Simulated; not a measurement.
Input:

Input:
```yaml
crystal:
  periodic: [false, false, false]
  atoms:
    - {symbol: Sr, position_ang: [0.29501425, -0.11245517, -0.18468336]}
    - {symbol: F, position_ang: [-0.86562395, 1.63285047, -0.84768634]}
    - {symbol: F, position_ang: [-0.37999178, -1.15803974, 1.62746054]}
basis:
  gaussian:
    orbitals: def2-TZVPD
hamiltonian:
  xc: {name: wB97X}
total_charge: -1
magnetization: {spin_polarized: true, initial_magnetization: 1}
```

Task: Predict the final energy.

Result: -230.62892 Eh (wB97X/def2-TZVPD). The basis has 113 functions.
